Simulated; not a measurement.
`[NH2][Ga]1[CH2]C[SiH2]1` → `[SiH3][CH2][Ga]1[CH2][NH]1`  (isomerisation)

Isolated molecules relaxed with PBE0-D4/def2-TZVP; ΔE leaves out vibrations. CCSD(T)/CBS adds triple-zeta CCSD(T) − MP2 to the extrapolated MP2 energy (def2 sets, frozen cores). DFT in def2-TZVPP. B3LYP here is the variant with VWN-RPA as its local correlation; programs differ in this. For Ga outer-core shells are correlated without core-valence functions, which leaves a few kJ/mol of doubt a bond. Scalar relativity is left out up to krypton. Each species was taken in one conformer, which may not be the lowest.

`[NH2][Ga]1[CH2]C[SiH2]1`:

Cartesian coordinates in Å:
```
N 1.238 -1.848 -1.788
Ga 0.438 -0.807 -0.544
C 0.812 1.008 0.236
C -0.644 1.325 0.661
Si -1.462 -0.395 0.857
H 0.879 -2.738 -2.090
H 2.108 -1.621 -2.240
H 1.275 1.782 -0.379
H 1.450 0.869 1.115
H -0.712 1.970 1.542
H -1.167 1.841 -0.151
H -1.299 -0.917 2.247
H -2.917 -0.469 0.533
```

`[SiH3][CH2][Ga]1[CH2][NH]1`:

```xyz
13

Si   -1.340   -1.820    0.632
C    -1.211   -0.533   -0.722
Ga    0.183    0.771   -0.387
C     1.457    2.184    0.038
N     1.985    0.852   -0.332
H    -2.472   -2.752    0.376
H    -1.569   -1.159    1.946
H    -0.081   -2.604    0.713
H    -0.968   -1.029   -1.667
H    -2.165   -0.016   -0.844
H     1.655    3.004   -0.657
H     1.580    2.504    1.076
H     2.947    0.598   -0.173
```

| level | ΔE (kJ/mol) |
| --- | --- |
| r2SCAN-D4 | 161.3 |
| B3LYP-D4 | 160.1 |
| MP2/def2-TZVPP | 158.8 |
| HF/CBS(def2) | 161.4 |

Question: What does CCSD(T)/CBS give? (Best estimate.)

Answer: the program gave: +158.6 kJ/mol. The listed levels differ from it by 2.7, 1.5, 0.2, 2.8 kJ/mol.

Largest T1 diagnostic among the species: 0.015.

The D4 term adds +3.4 kJ/mol with B3LYP and +1.7 kJ/mol with PBE0; it sums over pairs of atoms, weighted by their polarisabilities, and B3LYP, whose exchange is more repulsive, gets the larger term. In def2-TZVPP, CCSD(T) changes the Hartree–Fock value by −3.2 kJ/mol (the triples alone add −2.2 kJ/mol) and MP2 changes it by −3.9 kJ/mol.

CCSD(T)/CBS has its own doubt, a few kJ/mol and more with outer-core shells, so smaller differences from it don't rank the levels.

Wall times of runs on species here (13 atoms): r2SCAN-D4/def2-TZVPP single point (2 runs), 1.9 to 3.3 s each; PBE0-D4/def2-TZVPP single point (2 runs), 1.5 to 3.9 s each; B3LYP-D4/def2-TZVPP single point (2 runs), 1.6 to 6.5 s each; CCSD(T)/def2-TZVPP single point (2 runs), 3.7 to 4.9 s each; PBE0-D4/def2-TZVP relaxation (2 runs), 20 to 70 s each. They ran on one NVIDIA H100 GPU, with 2 threads of AMD EPYC 7R13. The hosts and some GPUs were shared with other jobs. The program was a development build.
